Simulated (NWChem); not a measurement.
```csv
,SMILES,formula,geometry optimised at
A,[SiH3]C(C)C,C3H10Si,PBE0/def2-SVP
B,O=C=N[Si](F)(F)F,CF3NOSi,B3LYP/6-31G* (spherical d)
C,F[SiH](F)OC#N,CHF2NOSi,PBE0/def2-SVP
D,Sc1cncs1,C3H3NS2,PBE0/def2-SVP
```

### Question
Rank by dipole moment, lowest first, as NWChem gives it at B3LYP/6-311++G**. Flexible species stand in one conformer each, which need not be the lowest.

### Answer
B (0.28 D), A (0.83 D), D (1.62 D), C (3.42 D)
